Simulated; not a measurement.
A set of 12 reactions (group exchange), with CCSD(T)/CBS values in kJ/mol:

| reaction | ΔE |
| --- | --- |
| `[SiH3][AlH][Cl]` + `C[SiH3]` → `[SiH3][CH2][AlH][SiH3]` + HCl | 161.8 |
| `C=N[CH2][GeH3]` + `NC(F)(F)S` → `N[C](F)(F)[GeH3]` + `C=NCS` | 24.0 |
| `NCC[SiH2]F` + `OBCl` → `NCB(O)Cl` + `C[SiH2]F` | -36.3 |
| `[NH2][GeH2][NH][GeH2][NH2]` + CH₃OH → `[NH2][GeH2][CH2]O` + `[NH2][GeH2][NH2]` | 43.2 |
| `CN(C)[CH2][AlH2]` + `O[SiH2]N[SiH3]` → `O[SiH2]N[SiH2][AlH2]` + `CN(C)C` | -11.1 |
| `[AlH2][BH]CCl` + `C#C` → `C#CCCl` + `[BH2][AlH2]` | 42.9 |
| `[AlH2][CH2]C[TeH]` + `Cl[SiH](Cl)Cl` → `Cl[Si](Cl)(Cl)[TeH]` + `C[CH2][AlH2]` | -83.1 |
| `B[SiH](O)C=O` + `[CH3][AlH2]` → `[CH3][AlH][CH]=O` + `B[SiH2]O` | 10.9 |
| `[SiH3]O[SiH](Br)O[SiH3]` + `NCS` → `NC([SiH3])S` + `O[SiH](Br)O[SiH3]` | 109.5 |
| `CO[SiH2][AlH][CH3]` + `[SnH4]` → `[CH3][AlH][SiH2][SnH3]` + CH₃OH | 29.4 |
| `C[S][Al]([OH])[SiH3]` + H₂S → `[OH][AlH][SiH3]` + `CSS` | 144.2 |
| `NB[SeH]` + `C#CC=C` → `C=CB[SeH]` + `C#CN` | 144.8 |

Program: an electronic-structure code. Geometries: PBE0-D4/def2-TZVP. ΔE: electronic, gas phase. CCSD(T)/CBS adds triple-zeta CCSD(T) − MP2 to the extrapolated MP2 energy (def2 sets, frozen cores). This one scheme is used for every species. Functionals use def2-TZVPP. B3LYP here is the variant with VWN-RPA as its local correlation; programs differ in this. def2 core potentials past Kr. For Br, Ge, Se, Sn, Te outer-core shells are correlated without core-valence functions, which leaves a few kJ/mol of doubt a bond. Scalar relativity is left out up to krypton. Each species was taken in one conformer, which may not be the lowest. Close contacts that the SMILES don't draw, and that count in the energies: Cl···B 2.18 Å in `[AlH2][BH]CCl`.

Task: Give the mean, mean absolute and largest difference (level minus CCSD(T)/CBS, kJ/mol) for: PBE-D4, r2SCAN-D4, PBE0-D4, B3LYP-D4, ωB97X-V, r2SCAN, HF/def2-TZVPP, SCS-MP2/def2-TZVPP, CCSD/def2-TZVPP, CCSD(T)/def2-TZVPP, HF/def2-QZVPP, MP2/def2-QZVPP, MP2/CBS(def2), CCSD/CBS(def2). (Best estimate.)

Result: The calculation gave: 
| level | mean | mean absolute | largest |
| --- | --- | --- | --- |
| PBE-D4 | -6.1 | 8.1 | -16.5 |
| r2SCAN-D4 | -0.8 | 4.2 | 8.7 |
| PBE0-D4 | -4.4 | 5.6 | -9.5 |
| B3LYP-D4 | -0.9 | 4.2 | 10.1 |
| ωB97X-V | -1.0 | 3.5 | 10.5 |
| r2SCAN | -1.1 | 4.5 | 8.2 |
| HF/def2-TZVPP | 4.3 | 11.8 | -32.7 |
| SCS-MP2/def2-TZVPP | 2.9 | 4.4 | 12.7 |
| CCSD/def2-TZVPP | 1.3 | 3.3 | 9.0 |
| CCSD(T)/def2-TZVPP | 1.2 | 2.2 | 6.9 |
| HF/def2-QZVPP | 4.6 | 12.4 | -33.1 |
| MP2/def2-QZVPP | 1.9 | 2.6 | 7.8 |
| MP2/CBS(def2) | 1.3 | 2.7 | 7.9 |
| CCSD/CBS(def2) | 0.1 | 1.6 | -6.0 |

The largest T1 diagnostic in the set is 0.016, for `B[SiH](O)C=O` (customary mark 0.02).

CCSD(T)/CBS is a level of theory with its own doubt, and the functionals carry their triple-zeta basis error, so these figures describe this set and don't rank the functionals.

Wall times of runs on species here (2 to 15 atoms): PBE-D4/def2-TZVPP single point (47 runs), 0.2 to 9.5 s each on 2 to 4 threads, plus one NVIDIA H100 GPU for 2 of the runs; B3LYP-D4/def2-TZVPP single point (47 runs), 0.25 to 9.5 s each on 2 to 4 threads, plus one NVIDIA H100 GPU for 2 of the runs; wB97X-V/def2-TZVPP single point (47 runs), 0.45 to 16 s each on 2 to 4 threads, plus one NVIDIA H100 GPU for 2 of the runs; MP2/def2-QZVPP single point (36 runs), 5.5 to 42 s each on 2 to 4 threads, plus one NVIDIA H100 GPU for 2 of the runs; CCSD(T)/def2-TZVPP single point (47 runs), 0.25 s to 17 min each on 2 to 4 threads, plus one NVIDIA H100 GPU for 3 of the runs; PBE0-D4/def2-TZVP vibrational analysis (34 runs), 1.5 s to 5.3 min each on 2 to 4 threads. They ran on various AMD EPYC, Arm Neoverse and Intel Xeon processors (where recorded). Some hosts and some GPUs were shared with other jobs. The program was a development build.
